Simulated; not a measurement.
Program: an electronic-structure code. Geometries: PBE0-D4/def2-TZVP. ΔE: electronic, gas phase. CBS: MP2 limit from def2 TZ/QZ plus the TZ coupled-cluster correction, frozen cores. This one scheme is used for every species. Functionals use def2-TZVPP. B3LYP here is the variant with VWN-RPA as its local correlation; programs differ in this. Each species was taken in one conformer, which may not be the lowest.

Reaction (ligand exchange at the Si–O bond): `NC[SiH](N)O` + NH₃ → `NC[SiH](N)N` + H₂O

| level | ΔE (kJ/mol) | difference from CCSD(T)/CBS |
| --- | --- | --- |
| r2SCAN-D4 | 57.2 | 2.8 |
| PBE0-D4 | 53.3 | -1.1 |
| B3LYP-D4 | 56.8 | 2.4 |
| ωB97M-V | 57.9 | 3.5 |
| PBE | 54.1 | -0.3 |
| PBE0 | 55.2 | 0.8 |
| B3LYP | 60.1 | 5.7 |
| CCSD/def2-TZVPP | 58.1 | 3.7 |
| MP2/def2-QZVPP | 55.2 | 0.8 |
| CCSD/CBS(def2) | 55.5 | 1.1 |
| CCSD(T)/CBS | 54.4 | 0 |

Largest T1 diagnostic among the species: 0.010.

In def2-TZVPP, CCSD(T) changes the Hartree–Fock value by −8.5 kJ/mol (the triples alone add −1.1 kJ/mol) and MP2 changes it by −8.7 kJ/mol. The D4 term adds −3.3 kJ/mol with B3LYP and −1.9 kJ/mol with PBE0; it sums over pairs of atoms, weighted by their polarisabilities, and B3LYP, whose exchange is more repulsive, gets the larger term.

CCSD(T)/CBS has its own doubt, a few kJ/mol and more with outer-core shells, so smaller differences from it don't rank the levels.

Wall-clock times of runs on species here (3 to 14 atoms): B97M-V/def2-TZVPP single point (3 runs), 0.55 to 11 s each; CCSD(T)/def2-TZVPP single point (4 runs), 0.3 s to 4.8 min each. They ran on 2 to 4 threads of various AMD EPYC and Arm Neoverse processors (where recorded). Some hosts were shared, and the program was a development build.
